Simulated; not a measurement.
Consider the ligand exchange at the Al–C bond: `C=[C]([AlH2])SC` + `C=C(F)[SiH2]O` → `C=C(F)[SiH2][O][AlH2]` + `C=CSC`.

Isolated molecules relaxed with PBE0-D4/def2-TZVP; ΔE leaves out vibrations. CCSD(T)/CBS is the MP2 limit (def2-TZVPP, def2-QZVPP) plus CCSD(T) − MP2 in def2-TZVPP, frozen cores. Functionals use def2-TZVPP. Each species was taken in one conformer, which may not be the lowest. Close contacts that the SMILES don't draw, and that count in the energies: Al···F 2.08 Å in `C=C(F)[SiH2][O][AlH2]`.

`C=[C]([AlH2])SC`:

Z-matrix (Å, degrees):
```
C
S 1 1.796
H 1 1.091 2 111.9
H 1 1.091 2 111.9 3 -123.6
H 1 1.091 2 105.9 3 118.2
C 2 1.745 1 103.5 3 61.9
Al 6 1.947 2 128.8 1 -0.0
C 6 1.345 2 118.8 1 180.0
H 7 1.586 6 124.1 2 -0.0
H 7 1.585 6 114.6 2 -180.0
H 8 1.089 6 123.3 2 -0.0
H 8 1.086 6 120.7 2 -180.0
```

`C=C(F)[SiH2]O`:

```xyz
10

C    -0.204   -1.663   -0.100
C    -0.182   -0.602    0.689
F    -0.266   -0.768    2.031
Si   -0.036    1.192    0.152
O     0.249    1.272   -1.465
H    -0.151   -1.524   -1.172
H    -0.286   -2.670    0.294
H    -1.310    1.903    0.396
H     1.058    1.811    0.948
H     1.128    1.051   -1.774
```

`C=C(F)[SiH2][O][AlH2]`:

Cartesian coordinates in Å:
```
C 1.975 0.937 0.272
C 0.781 0.412 0.110
F 0.656 -0.946 0.522
Si -0.902 0.994 -0.563
O -1.778 -0.347 -0.427
Al -1.195 -1.852 0.221
H 2.807 0.382 0.690
H 2.133 1.966 -0.023
H -1.381 2.125 0.271
H -0.713 1.467 -1.957
H -1.591 -2.176 1.717
H -0.792 -2.962 -0.832
```

`C=CSC`:

Z-matrix (Å, degrees):
```
C
S 1 1.798
H 1 1.091 2 110.9
H 1 1.090 2 111.4 3 123.0
H 1 1.090 2 106.7 3 -118.1
C 2 1.743 1 100.4 3 -56.8
C 6 1.328 2 124.2 1 -158.2
H 6 1.087 2 115.0 1 25.2
H 7 1.083 6 120.4 2 -175.1
H 7 1.084 6 122.0 2 4.0
```

(1) Is it downhill or uphill in electronic energy at CCSD(T)/CBS, and by how much? (Estimate.)

(2) What do these levels give: PBE-D4, ωB97X-V, ωB97M-V, HF/def2-QZVPP, SCS-MP2/def2-QZVPP, HF/CBS(def2)? (Estimate.)

Largest T1 diagnostic among the species: 0.013.

Results:

(1) The program gave: Downhill: ΔE = -41.2 kcal/mol.

(2) The program gave: PBE-D4 -36.8, ωB97X-V -40.9, ωB97M-V -40.9, HF/def2-QZVPP -43.8, SCS-MP2/def2-QZVPP -41.9, HF/CBS(def2) -43.8 kcal/mol.

In def2-TZVPP, CCSD(T) changes the Hartree–Fock value by +2.0 kcal/mol (the triples alone add +0.6 kcal/mol) and MP2 changes it by +2.5 kcal/mol. From PBE to PBE0 (25 % exact exchange), in def2-TZVPP and without D4, ΔE moves by −1.3 kcal/mol.

Wall-clock times of runs on species here (10 to 12 atoms): PBE-D4/def2-TZVPP single point (4 runs), 2.3 to 3.8 s each; wB97X-V/def2-TZVPP single point (4 runs), 8 to 12 s each; B97M-V/def2-TZVPP single point (2 runs), 8 to 12 s each; MP2/def2-QZVPP single point (4 runs), 26 to 45 s each; PBE0-D4/def2-TZVP relaxation (4 runs), 31 to 62 s each; PBE0-D4/def2-TZVP vibrational analysis (2 runs), 3 to 3.4 min each. They ran on 2 to 4 threads of Arm Neoverse V1 (where recorded). Some hosts were shared, and the program was a development build.
